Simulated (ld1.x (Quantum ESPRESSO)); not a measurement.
**PBEsol ultrasoft dataset for chromium (Cr), scalar-relativistic all-electron reference.**

ld1.x (Quantum ESPRESSO) 7.5 input, shortened:

```
&input
   title='Cr', zed=24., rel=1, dft='PBESOL', iswitch=3,
   config='[Ar] 3d5 4s0 4p0'
 /
 &inputp
   pseudotype=3, tm=.true., lloc=-1, rcloc=1.50,
   nlcc=.true., rcore=0.90
 /
6
4S  1  0   0.00   0.00  2.30  2.75  0.0
4S  1  0   0.00   2.50  2.30  2.75  0.0
4P  2  1   0.00   0.00  2.30  3.10  0.0
4P  2  1   0.00  -0.05  2.30  3.10  0.0
3D  3  2   5.00   0.00  1.00  1.30  0.0
3D  3  2   0.00  -0.30  1.00  1.30  0.0
 &test
   configts(1)='3d5 4s0 4p0'
 /
```

All-electron outer shells of the reference configuration (PBEsol, scalar-relativistic, ld1.x):

```
shell  level (eV)  outermost node (bohr)  outermost maximum (bohr)
   3p      -52.33                   0.33                      0.80
   3d       -9.84                      –                      0.84
   4s       -9.84                   1.12                      2.58
   4p       -5.86                   1.24                      3.27
```

Calculated quality:

| Property | Result |
| --- | --- |
| Configuration tests | test run stopped at test 1 of 7 (negative rho) |
| Lowest eigenvalue of the overlap operator | -0.05 (s channel); it is negative, so in a basis up to 400 Ry S is not positive definite and the file is unfit for use |

The ghost test of this file was not conclusive. Its overlap operator is not positive definite in a basis up to 400 Ry (lowest eigenvalue s -0.05), so the file is unfit for use: the generalised eigenproblem breaks down once the basis is large enough, and its test numbers describe a broken file.

Generation and tests took about 0.88 s on one core of a shared server CPU.
